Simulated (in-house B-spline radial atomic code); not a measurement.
Ionising Rf+ with different functionals

Computed with a radial B-spline atomic code at the basis-set limit: scalar-relativistic (spin-free X2C) Hamiltonian, Fermi nucleus of rms radius 5.95324 fm, spin-polarised at highest spin, spherical fractional occupations for the functionals, the average over the highest-spin determinants for Hartree-Fock. The ionisation energy is the difference of two self-consistent energies, [Rn] 5f14 6d1 7s2 → [Rn] 5f14 7s2, without Breit or QED terms; ε is the level of the shell that loses the electron (its least bound occupied spin orbital). There is no spin-orbit coupling in this Hamiltonian.

Hybrids are left out here: with spherical fractional occupations of an open shell their exact exchange keeps a self-interaction that integer-occupation calculations don't have.

```csv
method,rung,ΔSCF (eV),-ε(6d) (eV)
Hartree-Fock,Hartree-Fock,12.84,13.44
LDA VWN5,LDA,14.11,9.88
LDA PW92,LDA,14.11,9.87
LDA exchange-only,LDA,12.90,8.78
PBE,GGA,13.79,9.61
PBEsol,GGA,13.87,9.68
BLYP,GGA,13.69,9.47
RPBE,GGA,13.69,9.54
PW91,GGA,13.87,9.69
BP86,GGA,13.97,9.78
AM05,GGA,?,?
OLYP,GGA,13.58,9.44
TPSS,meta-GGA,13.72,9.58
SCAN,meta-GGA,?,?
r2SCAN,meta-GGA,13.72,9.62
M06-L,meta-GGA,13.46,9.34
revTPSS,meta-GGA,13.73,9.58
```

**Question.** What does AM05 give?

**Answer.** ΔSCF 13.83 eV, and -ε(6d) = 9.65 eV.

**Question.** What does SCAN give?

**Answer.** ΔSCF 14.19 eV, and -ε(6d) = 9.98 eV.

**Question.** How do they compare with the NIST value?

**Answer.** NIST lists 14.35 eV ± 0.04 (tabulated theory, ground level to ground level). Errors run from -1.51 to -0.16 eV; SCAN is closest (-0.16 eV), but part of that can be cancellation, since the calculations leave out spin-orbit coupling, Breit-QED terms, multiplet and fine-structure energies. Hartree-Fock also lacks correlation.

Cost: 17 timed runs behind this needed 0.73 to 6.2 s of wall time each (median 0.84 s), on one thread (processor not recorded).
